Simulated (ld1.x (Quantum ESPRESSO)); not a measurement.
## LDA (PZ) PAW dataset for Ga, fully relativistic all-electron reference.

- Element: gallium (Ga)
- Generator: ld1.x (Quantum ESPRESSO) 7.5
- Type: PAW
- Functional: LDA (PZ)
- Relativity: fully relativistic
- Frozen core: [Ne] 3s2
- Valence charge: 19
- Reference configuration: 3p6 3d10 4s2 4p1
- Partial waves: 4s (bound): rcut 1.50, rcutus 1.75 bohr; 4s channel at 0.65 Ry: rcut 1.50, rcutus 1.75 bohr; 3p (bound): rcut 1.25, rcutus 1.40 bohr; 4p (bound): rcut 1.25, rcutus 1.40 bohr; 3d (bound): rcut 0.55, rcutus 0.70 bohr; 3d channel at 2.1 Ry: rcut 0.55, rcutus 0.70 bohr
- Local potential: all-electron potential smoothed inside 1.35 bohr (lloc = -1)
- Core correction: Bessel-smoothed model core, default radius (core density twice the valence density)
- Augmentation charge: BESSEL, radius 0.45 bohr

Open shells are filled in proportion to 2j + 1 (rel_dist='average').

Calculated quality:

| Quantity | Value |
| --- | --- |
| Configuration tests | test run stopped at test 4 of 7 (negative rho), 3 before it not solved; not counted: 3p6 3d10 4s2 4p0 (pseudo-atom not self-consistent, printed error -125 eV); 3p6 3d10 4s1 4p0 (solver errors, printed error -4313 eV); 3p6 3d10 4s0 4p0 (solver errors, printed error -4173 eV) |

The ghost test of this file was not conclusive.

Generation and tests took about 5.9 s on one core of a shared server CPU.
